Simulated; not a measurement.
Species: Rn+. Configuration: [Hg] 6p5.

Calculated with a radial shooting solver on a logarithmic mesh with Libxc functionals: scalar-relativistic Kohn-Sham, LDA (Slater exchange, Perdew-Wang correlation), spin-polarised, spherical densities, finite nucleus; open shells are filled with parallel spins first (spin-orbit coupling, left out, can overturn this in heavy ions); Fermi nuclear charge, rms radius 5.6915 fm.

Energy parts (eV):
total: -640413.28
kinetic: 733605.64
electron-nucleus: -1605704.91
Hartree: 242761.29
exchange-correlation: -11075.30

Orbitals (lengths in bohr, moments of r in powers of bohr; <r^-3> diverges for s and p1/2):
orbital  occ.  eigenvalue (eV)  <r^-3>
1s up       1        -98486.27       -
1s down     1        -98486.24       -
2s up       1        -17945.26       -
2s down     1        -17945.25       -
2p up       3        -15231.79   35820
2p down     3        -15231.77   35820
3s up       1        -4408.095       -
3s down     1        -4408.080       -
3p up       3        -3640.463    8460
3p down     3        -3640.446    8460
3d up       5        -2901.801   994.8
3d down     5        -2901.785   994.8
4s up       1        -1057.192       -
4s down     1        -1057.168       -
4p up       3        -805.6705    2141
4p down     3        -805.6444    2141
4d up       5        -528.6671   225.6
4d down     5        -528.6386   225.6
4f up       7        -226.5288   48.01
4f down     7        -226.4983   48.02
5s up       1        -211.0810       -
5s down     1        -211.0163       -
5p up       3        -137.3229   449.6
5p down     3        -137.2495   449.7
5d up       5         -55.8432   34.68
5d down     5         -55.7024   34.79
6s up       1         -31.2923       -
6s down     1         -30.7937       -
6p up       3         -16.4069   54.08
6p down     2         -15.8727   53.89

The highest occupied level is 6p down at -15.873 eV. The density falls to 0.001 e/bohr^3 at r = 4.27 bohr. The electron density at the nucleus is 4.076e+06 e/bohr^3 (large components only). Summed over all electrons, <r^2> = 64.72 bohr^2, which gives a Langevin (diamagnetic) susceptibility term of -51.3 x 10^-6 cm^3/mol. The spin density at the nucleus is -5.082 e/bohr^3 (1s -0.491, 2s 0.136, 3s 0.107, 4s -0.022, 5s -0.081, 6s -4.729).

Cost: the calculation behind this took 1.6 s of wall time on one thread (processor not recorded).
